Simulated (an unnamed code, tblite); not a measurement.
Removing and adding an electron: SiHMe2(SiMe3) (C₅H₁₆Si₂). Charge 0, multiplicity 1. Geometry: r2SCAN-D4/def2-SVP. The unnamed code, gas phase; energy differences of separate SCF runs; the oxidised species was run as a doublet alone; the reduced species was run as a doublet alone.

```xyz
23

Si    0.7439   -0.5675    1.1205
H     2.1439   -0.1098    1.4297
C    -0.3395   -0.2312    2.6362
H     0.0328   -0.7746    3.5205
H    -1.3784   -0.5543    2.4561
H    -0.3603    0.8420    2.8863
C     0.7927   -2.4277    0.7718
H     1.4498   -2.6597   -0.0820
H    -0.2141   -2.8102    0.5345
H     1.1672   -2.9871    1.6451
Si   -0.0627    0.6073   -0.7535
C     1.0144    0.2465   -2.2654
C    -1.8360    0.0512   -1.1144
C    -0.0593    2.4674   -0.4125
H     0.6402    0.7876   -3.1515
H     1.0199   -0.8288   -2.5092
H     2.0590    0.5571   -2.0992
H    -1.8861   -1.0296   -1.3272
H    -2.5056    0.2563   -0.2627
H    -2.2418    0.5826   -1.9925
H    -0.6916    2.7202    0.4547
H     0.9583    2.8362   -0.2033
H    -0.4467    3.0261   -1.2819
```

The xTB rows come from tblite.

```csv
level,−HOMO (eV),vertical IE (eV),−LUMO (eV),vertical EA (eV),HOMO–LUMO gap (eV),IE − EA (eV),remarks
GFN1-xTB,10.58,12.71,5.83,3.54,4.74,9.17,–
GFN2-xTB,9.34,11.73,4.67,2.06,4.66,9.67,–
HF/def2-TZVP,9.69,8.24,-3.17,–,12.86,–,–
HF/def2-TZVPD,9.68,–,-1.92,-1.87,11.60,–,HOMO above zero (-1 doublet)
PBE-D4/def2-TZVP,5.90,8.51,0.16,–,5.74,–,–
PBE-D4/def2-TZVPD,5.92,–,0.55,-0.79,5.37,–,HOMO above zero (-1 doublet)
PBE0-D4/def2-TZVP,7.01,8.74,-0.62,–,7.63,–,–
PBE0-D4/def2-TZVPD,7.02,–,-0.10,-1.02,7.12,–,HOMO above zero (-1 doublet)
```

   A HOMO above zero means that the electron is unbound at that level or that self-interaction error raises the level; the energy of removing that electron tells which. Raw xTB energy differences between charge states are shifted by several eV; the methods need an empirical correction for them. A negative affinity means that the extra electron isn't bound; its size then hangs on the basis.

Time and hardware: timed runs behind this (inputs of 23 atoms) on Arm Neoverse V2. For example: PBE-D4/def2-TZVP single point in the unnamed code (2 runs), 4.1 to 8.5 s each on 4 threads; PBE0-D4/def2-TZVP single point in the unnamed code (2 runs), 7.5 to 19 s each on 4 threads; PBE-D4/def2-TZVPD single point in the unnamed code (2 runs), 7.5 to 21 s each on 4 threads; PBE0-D4/def2-TZVPD single point in the unnamed code (2 runs), 12 s to 2.4 min each on 4 threads. The hosts were shared with other jobs. The unnamed code was a development build.
